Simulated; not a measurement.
Species: V XXIII. Configuration: 1s1. Method: scalar-relativistic Kohn-Sham, exchange-only r2SCAN, spin-unpolarised, spherical densities, finite nucleus; meta-GGA in the generalised Kohn-Sham scheme; Fermi nuclear charge, rms radius 3.6002 fm; without spin polarisation the odd electron is poorly described; computed with a radial shooting solver on a logarithmic mesh with Libxc functionals.

Radial electron density D(r) = 4 pi r^2 rho(r):

r (bohr)  D(r) (e/bohr)
0.003701         0.6037
0.004009         0.6969
0.004309         0.7922
0.00463          0.8996
0.005016          1.035
0.00539           1.172
0.005839          1.344
0.006275          1.519
0.006798          1.736
0.007306          1.955
0.007914          2.225
0.008505          2.496
0.00914           2.794
0.009901          3.159
0.01064           3.519
0.01153           3.955
0.01239           4.381
0.01342           4.892
0.01442           5.385
0.01562           5.966
0.01679           6.517
0.01804           7.090
0.01954           7.747
0.021             8.349
0.02275           9.020
0.02445           9.615
0.02649           10.25
0.02846           10.79
0.03083           11.33
0.03314           11.75
0.03561           12.08
0.03858           12.35
0.04146           12.47
0.04491           12.46
0.04826           12.31
0.05228           11.98
0.05618           11.55
0.06086           10.91
0.06541           10.21
0.07029           9.406
0.07614           8.421
0.08183           7.480
0.08864           6.409
0.09526           5.455
0.1032            4.442
0.1109            3.598
0.1201            2.760
0.1291            2.110
0.1387            1.565
0.1503            1.080
0.1615           0.7453
0.175            0.4718
0.188            0.2993
0.2037           0.1713
0.2189          0.09857
0.2371          0.05019
0.2548          0.02578

D(r) has 1 maximum, at r = 0.0428 bohr.

The run behind this needed 0.01 s on one thread (processor not recorded).
